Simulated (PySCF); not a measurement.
These 3 structures share the formula C2H5BrOSi. Computed with PySCF 2.14.0, PBE0-D3(BJ)/def2-SVP geometry optimisation, gas phase. One conformer each; no zero-point energy, no entropy. No frequencies were run at this level. Point groups hold within 0.08 Å.

Problem. Rank from lowest to highest electronic energy at this level (kJ/mol).
A. `[CH2:1]=[CH:2][O:3][SiH2:4][Br:5]` with C1–C2–O3–Si4 13°, C2–O3–Si4–Br5 -71°
B. `[SiH3:1][O:2]/[CH:3]=[CH:4]\[Br:5]` with Si1–O2–C3–C4 16°
C. `[CH3:1][C:2](=[O:3])[SiH2:4][Br:5]` with C1–C2–Si4–Br5 -1°

Solution. A (0.0), C (43.5), B (152.0).

```csv
SMILES,E (Eh),E rel (kJ/mol),dipole (D),point group,"A, B, C (MHz)"
C=CO[SiH2]Br,-3017.03660,0.0,1.19,C1,"4763, 1354, 1133"
CC(=O)[SiH2]Br,-3017.02005,43.5,1.13,–,"5603, 1176, 989.8"
[SiH3]O/C=C\Br,-3016.97871,152.0,0.65,–,"4373, 1493, 1130"
```

Problem. How do the relative energies change in single points at PBE0/pcSseg-1 (no added dispersion term) on the same geometries?

Solution. 
```
        SMILES  PBE0-D3(BJ)/def2-SVP (kJ/mol)  PBE0/pcSseg-1 (kJ/mol)  shift
  C=CO[SiH2]Br                            0.0                     0.0    0.0
CC(=O)[SiH2]Br                           43.5                    39.4   -4.1
[SiH3]O/C=C\Br                          152.0                   157.6   +5.6
```

Each column counts from its own lowest isomer. The order is unchanged; the largest shift is 5.6 kJ/mol.

Problem. As an exercise, what shares would exp(−E/RT) give at 1000 K from these electronic energies alone (no entropy, no degeneracies)?

Solution. RT = 8.314 kJ/mol: C=CO[SiH2]Br 99.5 %, CC(=O)[SiH2]Br 0.5 %, [SiH3]O/C=C\Br under 0.1 %.

Wall-clock times with 10 atoms in the input: PBE0/pcSseg-1 NMR shielding (3 runs), 13 to 62 s each; PBE0-D3(BJ)/def2-SVP geometry optimisation (3 runs), 82 s to 2.3 min each. They ran on one thread of Arm Neoverse N1 or Intel Xeon at 2.5 GHz (where recorded). Each time covers all that its run computed. Some hosts were shared with other jobs, which can slow a run.
